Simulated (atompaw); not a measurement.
nickel (Ni) PAW (atompaw): all-electron and pseudo phase curves

- Element: Ni
- Generator: atompaw 4.2.0.5
- Type: PAW
- Functional: PBE
- Relativity: scalar-relativistic
- Frozen core: [Ne]
- Valence charge: 18
- Reference configuration: 3s2 3p6 3d8 4s2 4p0
- Partial waves: 3s (bound): rc 0.85 bohr; 4s (bound): rc 1.45 bohr; 3p (bound): rc 0.80 bohr; 4p (bound, empty): rc 1.65 bohr; 3d (bound): rc 1.65 bohr; 3d channel at 0.3 Ry: rc 1.65 bohr
- Local potential: troulliermartins scheme with l = 3 at 0 Ry, radius 1.15 bohr
- Core correction: smooth core density matched at 1.05 bohr
- Augmentation charge: sinc compensation charge, radius 1.45 bohr; PAW radius 1.65 bohr; waves and projectors: custom rrkj gramschmidtortho

The phase is arctan(r·u′/u) with u = r·R(r), unwrapped; energies in Ry, scanned from -10 to 5 Ry. A pole is an energy at which the radial function vanishes at the test radius. The pseudo phase is shifted by a multiple of π to meet the all-electron one at the reference energy, and phase errors are pseudo minus all-electron; the curves can meet again beyond the range given. Levels narrower than the energy grid can be missing from the lists of poles.

Q: For each channel, where are the poles, and over which energies does the pseudopotential scatter like the atom?

A:

```csv
channel,radius (bohr),reference energy (Ry),"poles, all-electron","poles, pseudo",unbroken range about the reference energy with phases within 0.05 rad,phase error 1 Ry above the reference energy (rad)
s,1.66,-0.41,-7.98,-7.98,the whole range,+0.001
p,1.66,-0.09,-4.96,-4.96,below 2.8,-0.001
d,1.66,-0.65,0.03,0.03,below 2.6,-0.000
```

Phases in the d channel:

| E (Ry) | all-electron | pseudo |
| --- | --- | --- |
| -10.00 | 1.382 | 1.378 |
| -9.76 | 1.380 | 1.376 |
| -9.52 | 1.377 | 1.373 |
| -9.28 | 1.375 | 1.371 |
| -9.04 | 1.373 | 1.368 |
| -8.80 | 1.370 | 1.366 |
| -8.56 | 1.367 | 1.363 |
| -8.32 | 1.364 | 1.360 |
| -8.08 | 1.361 | 1.357 |
| -7.84 | 1.358 | 1.353 |
| -7.60 | 1.355 | 1.350 |
| -7.36 | 1.351 | 1.347 |
| -7.12 | 1.347 | 1.343 |
| -6.88 | 1.343 | 1.339 |
| -6.64 | 1.339 | 1.335 |
| -6.40 | 1.335 | 1.330 |
| -6.16 | 1.330 | 1.326 |
| -5.92 | 1.325 | 1.321 |
| -5.68 | 1.320 | 1.315 |
| -5.44 | 1.314 | 1.310 |
| -5.20 | 1.308 | 1.303 |
| -4.96 | 1.301 | 1.297 |
| -4.72 | 1.294 | 1.289 |
| -4.48 | 1.285 | 1.281 |
| -4.24 | 1.276 | 1.272 |
| -4.00 | 1.266 | 1.262 |
| -3.76 | 1.255 | 1.251 |
| -3.52 | 1.242 | 1.238 |
| -3.28 | 1.227 | 1.224 |
| -3.04 | 1.210 | 1.206 |
| -2.80 | 1.189 | 1.185 |
| -2.56 | 1.163 | 1.159 |
| -2.32 | 1.129 | 1.126 |
| -2.08 | 1.085 | 1.081 |
| -1.84 | 1.021 | 1.018 |
| -1.60 | 0.922 | 0.919 |
| -1.36 | 0.747 | 0.744 |
| -1.12 | 0.385 | 0.383 |
| -0.88 | -0.330 | -0.331 |
| -0.64 | -1.001 | -1.001 |
| -0.40 | -1.328 | -1.328 |
| -0.16 | -1.491 | -1.491 |
| 0.08 | -1.588 | -1.588 |
| 0.32 | -1.653 | -1.653 |
| 0.56 | -1.702 | -1.703 |
| 0.80 | -1.743 | -1.743 |
| 1.04 | -1.777 | -1.778 |
| 1.28 | -1.809 | -1.811 |
| 1.52 | -1.840 | -1.843 |
| 1.76 | -1.870 | -1.877 |
| 2.00 | -1.901 | -1.913 |
| 2.24 | -1.934 | -1.954 |
| 2.48 | -1.970 | -2.003 |
| 2.72 | -2.011 | -2.065 |
| 2.96 | -2.057 | -2.149 |
| 3.20 | -2.110 | -2.269 |
| 3.44 | -2.173 | -2.460 |
| 3.68 | -2.250 | -2.784 |
| 3.92 | -2.345 | -3.296 |
| 4.16 | -2.463 | -3.837 |
| 4.40 | -2.611 | -4.199 |
| 4.64 | -2.794 | -4.412 |
| 4.88 | -3.011 | -4.544 |

Time and hardware: the atompaw run behind this took 8.2 s of wall time on one thread (processor not recorded).
